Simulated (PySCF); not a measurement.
All values below come from B3LYP-D3(BJ)/def2-TZVP // PBE-D3(BJ)/def2-SVP in PySCF. Isolated molecules, 0 K electronic values unless said otherwise. One relaxed conformer stands for a flexible species; it need not be the lowest. B3LYP has the VWN-RPA correlation part, as in Gaussian. 

Reference species: [Ti(CH3)4] (neutral, multiplicity 1).

The coordination number comes out as 4 and the LUMO is -1.65 eV. The charge on the central atom (meta-Löwdin) is 1.30 e.

After one change: the coordination number stays essentially unchanged; the LUMO falls by 1.27 eV; the charge on the central atom (meta-Löwdin) decreases by 0.09 e.

Problem. Which change was made? The new species is one of these.
A. [Ti(CH3)(Br)3]
B. [Ti(CH3)2(Br)2]
C. [Ti(CH3)3(Br)]
D. [Ti(Br)4]

Solution. B, [Ti(CH3)2(Br)2]
